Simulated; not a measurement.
Mean bond length (Å) of eight silicon and germanium compounds: PBE-D3(BJ) beside PBE0-D3(BJ), computed with an electronic-structure code for isolated molecules in the bases named; differences from unrounded values. The eight are the first of their class met in an unordered collection, after screening for sound electronic states; none was chosen by its value. Each level has its own optimised geometry.

```csv
molecule,basis,PBE0-D3(BJ),PBE-D3(BJ),difference
"C5H12Si, SMILES C[C@H]1CC[Si@@H]1C",def2-SVP,1.329,1.338,0.009
"CH5F2NOSi, SMILES NC[Si](O)(F)F",def2-SVP,1.340,1.352,0.013
"Si(F)(H)(SiH3)2 (FH₇Si₃), SMILES F[SiH]([SiH3])[SiH3]",def2-SVP,1.680,…,…
"Ge(F)2(OH)(NH2) (F2GeH3NO), SMILES [NH2][Ge]([OH])([F])[F]",def2-SVP,1.424,…,…
"C2H6ClFSi2, SMILES C=C(F)[Si@H]([SiH3])Cl",def2-SVP,1.558,1.569,0.011
"CH₁₀N₂Si₃, SMILES N[Si@@H]1N[SiH2]C[SiH2]1",def2-SVP,1.506,…,…
"C3H10OSi2, SMILES [SiH2]1CO[Si@H](C)C1",def2-SVP,1.429,1.440,0.011
"H8N2OSi2, SMILES N[SiH2]N[SiH2]O",def2-SVP,1.404,1.416,0.012
```

Question: Some entries are withheld; supply them. (The exact figures need the calculation; the answer reports its results.)

Answer: 
- CH₁₀N₂Si₃, SMILES N[Si@@H]1N[SiH2]C[SiH2]1, PBE-D3(BJ): 1.517
- CH₁₀N₂Si₃, SMILES N[Si@@H]1N[SiH2]C[SiH2]1, difference: 0.011
- Si(F)(H)(SiH3)2 (FH₇Si₃), SMILES F[SiH]([SiH3])[SiH3], PBE-D3(BJ): 1.691
- Si(F)(H)(SiH3)2 (FH₇Si₃), SMILES F[SiH]([SiH3])[SiH3], difference: 0.011
- Ge(F)2(OH)(NH2) (F2GeH3NO), SMILES [NH2][Ge]([OH])([F])[F], PBE-D3(BJ): 1.442
- Ge(F)2(OH)(NH2) (F2GeH3NO), SMILES [NH2][Ge]([OH])([F])[F], difference: 0.018

PBE-D3(BJ) lies below PBE0-D3(BJ) in 0 and above it in 8 of the eight; the mean signed difference is 0.012 and the largest 0.018 Å.
